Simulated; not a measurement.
The multiplicity was assumed; other spin states weren't computed. The geometry has Th symmetry (within 0.05 Å) and had no frequency check at the DFT level, so a distortion to lower symmetry isn't ruled out.

# (CF3GeO1.5)8 cube (charge 0, multiplicity 1)

The numbers are results of an electronic-structure code with PBE-D3(BJ)/def2-SVP, not measurements.

```yaml
HOMO: -8.02 eV
dipole_moment: 0.00 D
LUMO: -2.94 eV
HOMO–LUMO gap: 5.08 eV
vertical ionisation energy (Delta-SCF): 9.64 eV
total_energy: -20209.7907 Ha
```

Bonds (Å): Ge1–O9 1.777, Ge1–O10 1.777, Ge1–O11 1.777, Ge1–C21 2.002, Ge2–O9 1.777, Ge2–O12 1.777, Ge2–O13 1.777, Ge2–C25 2.002, Ge3–O12 1.777, Ge3–O14 1.777, Ge3–O15 1.777, Ge3–C29 2.002, Ge4–O10 1.777, Ge4–O14 1.777, Ge4–O16 1.777, Ge4–C33 2.002, Ge5–O11 1.777, Ge5–O17 1.777, Ge5–O18 1.777, Ge5–C37 2.002, Ge6–O13 1.777, Ge6–O17 1.777, Ge6–O19 1.777, Ge6–C41 2.002, Ge7–O15 1.777, Ge7–O19 1.777, Ge7–O20 1.777, Ge7–C45 2.002, Ge8–O16 1.777, Ge8–O18 1.777, Ge8–O20 1.777, Ge8–C49 2.002, C21–F22 1.348, C21–F23 1.348, C21–F24 1.348, C25–F26 1.348, C25–F27 1.348, C25–F28 1.348, C29–F30 1.348, C29–F31 1.348, C29–F32 1.348, C33–F34 1.348, C33–F35 1.348, C33–F36 1.348, C37–F38 1.348, C37–F39 1.348, C37–F40 1.348, C41–F42 1.348, C41–F43 1.348, C41–F44 1.348, C45–F46 1.348, C45–F47 1.348, C45–F48 1.348, C49–F50 1.348, C49–F51 1.348, C49–F52 1.348. Angles (°): O9–Ge1–O10 110.4, O9–Ge1–O11 110.4, O9–Ge1–C21 108.5, O10–Ge1–O11 110.4, O10–Ge1–C21 108.5, O11–Ge1–C21 108.5, O9–Ge2–O12 110.4, O9–Ge2–O13 110.4, O9–Ge2–C25 108.5, O12–Ge2–O13 110.4, O12–Ge2–C25 108.5, O13–Ge2–C25 108.5, O12–Ge3–O14 110.4, O12–Ge3–O15 110.4, O12–Ge3–C29 108.5, O14–Ge3–O15 110.4, O14–Ge3–C29 108.5, O15–Ge3–C29 108.5, O10–Ge4–O14 110.4, O10–Ge4–O16 110.4, O10–Ge4–C33 108.5, O14–Ge4–O16 110.4, O14–Ge4–C33 108.5, O16–Ge4–C33 108.5, O11–Ge5–O17 110.4, O11–Ge5–O18 110.4, O11–Ge5–C37 108.5, O17–Ge5–O18 110.4, O17–Ge5–C37 108.5, O18–Ge5–C37 108.5, O13–Ge6–O17 110.4, O13–Ge6–O19 110.4, O13–Ge6–C41 108.5, O17–Ge6–O19 110.4, O17–Ge6–C41 108.5, O19–Ge6–C41 108.5, O15–Ge7–O19 110.4, O15–Ge7–O20 110.4, O15–Ge7–C45 108.5, O19–Ge7–O20 110.4, O19–Ge7–C45 108.5, O20–Ge7–C45 108.5, O16–Ge8–O18 110.4, O16–Ge8–O20 110.4, O16–Ge8–C49 108.5, O18–Ge8–O20 110.4, O18–Ge8–C49 108.5, O20–Ge8–C49 108.5, Ge1–O9–Ge2 134.8, Ge1–O10–Ge4 134.9, Ge1–O11–Ge5 134.8, Ge2–O12–Ge3 134.9, Ge2–O13–Ge6 134.8, Ge3–O14–Ge4 134.9, Ge3–O15–Ge7 134.8, Ge4–O16–Ge8 134.8, Ge5–O17–Ge6 134.8, Ge5–O18–Ge8 134.8, Ge6–O19–Ge7 134.8, Ge7–O20–Ge8 134.9, Ge1–C21–F22 110.3, Ge1–C21–F23 110.3, Ge1–C21–F24 110.3, F22–C21–F23 108.6, F22–C21–F24 108.6, F23–C21–F24 108.6, Ge2–C25–F26 110.3, Ge2–C25–F27 110.4, Ge2–C25–F28 110.3, F26–C25–F27 108.6, F26–C25–F28 108.6, F27–C25–F28 108.6, Ge3–C29–F30 110.3, Ge3–C29–F31 110.3, Ge3–C29–F32 110.3, F30–C29–F31 108.6, F30–C29–F32 108.6, F31–C29–F32 108.6, Ge4–C33–F34 110.3, Ge4–C33–F35 110.3, Ge4–C33–F36 110.3, F34–C33–F35 108.6, F34–C33–F36 108.6, F35–C33–F36 108.6, Ge5–C37–F38 110.3, Ge5–C37–F39 110.4, Ge5–C37–F40 110.3, F38–C37–F39 108.6, F38–C37–F40 108.6, F39–C37–F40 108.6, Ge6–C41–F42 110.3, Ge6–C41–F43 110.3, Ge6–C41–F44 110.3, F42–C41–F43 108.6, F42–C41–F44 108.6, F43–C41–F44 108.6, Ge7–C45–F46 110.3, Ge7–C45–F47 110.4, Ge7–C45–F48 110.3, F46–C45–F47 108.6, F46–C45–F48 108.6, F47–C45–F48 108.6, Ge8–C49–F50 110.3, Ge8–C49–F51 110.3, Ge8–C49–F52 110.3, F50–C49–F51 108.6, F50–C49–F52 108.6, F51–C49–F52 108.6.
